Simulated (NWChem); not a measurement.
|  | SMILES | formula | geometry optimised at |
|---|---|---|---|
| A | [F][Hf]([F])([F])[NH2] | HfNH2F3 | PBE0/def2-SVP |
| B | C=C(C=C)Cl | C4H5Cl | PBE0/def2-SVP |
| C | [NH]=[W]([OH])([F])=[S] | WNH2SOF | PBE0/def2-SVP |
| D | [Pb]([SH])[Cl] | PbHSCl, singlet | PBE-D3(BJ)/def2-SVP |

Q: Rank by dipole moment, lowest first, as NWChem gives it at BHandHLYP/def2-SVP; def2 core potentials past Kr. Flexible species stand in one conformer each, which need not be the lowest.

A: B (1.39 D), A (2.64 D), C (3.72 D), D (5.00 D)
